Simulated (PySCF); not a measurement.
Cl2Ge (SMILES [Cl][Ge][Cl]), singlet, at a GFN2-xTB geometry.

Here is a job for PySCF.
```python
from pyscf import gto, scf, dft

mol = gto.M(
    atom='''
Ge   -0.00059285   -0.00984996    0.71845420
Cl    1.03004534    1.30072876   -0.65763687
Cl   -1.02892939   -1.28218766   -0.69474750
''',
    basis='3-21g',
    verbose=4,
)

mf = dft.RKS(mol)
mf.xc = 'wb97x'
mf.kernel()
```

### Question
What does this run give for the Mulliken (on the basis functions themselves) charges in atom order, nuclear repulsion energy, total energy, HOMO-LUMO gap, dipole moment?

### Answer

Mulliken (on the basis functions themselves) charges in atom order: Ge1 0.83, Cl2 -0.42, Cl3 -0.42
nuclear repulsion energy: 312.6202 Eh
total energy: -2983.014914 Ha
HOMO-LUMO gap: 9.02 eV
dipole moment: 3.09 D
